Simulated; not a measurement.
Program: an electronic-structure code.

A structure relaxed at PBE0-D4/def2-TZVP, charge 0, multiplicity 1:

Cartesian coordinates in Å:
```
C 2.7328 1.2277 0.9226
C 1.6814 0.7547 0.5683
C 0.4953 0.2217 0.1678
C -0.5685 -0.2555 -0.1914
Al -2.2290 -1.0015 -0.7530
H 3.6599 1.6461 1.2361
H -3.0348 -1.8994 0.2657
H -2.7370 -0.6938 -2.2160
```

Task: Give its formula and SMILES.

Result: C4H3Al, `C#CC#[C][AlH2]`.

Task: Point group (tolerance 0.08 Å, 0.16 Å for H)?

Result: C2v.

Task: Summarise the bond lengths by kind.

Result: 3 × C–C 1.206 to 1.361 Å; 1 × C–H 1.064 Å; 1 × Al–C 1.905 Å; 2 × Al–H 1.579 Å.

Wall-clock times of runs on this molecule (8 atoms): PBE0-D4/def2-TZVP relaxation, 31 s; PBE0-D4/def2-TZVP vibrational analysis, 3.7 min. They ran on 2 threads of Arm Neoverse N1. The hosts were shared, and the program was a development build.
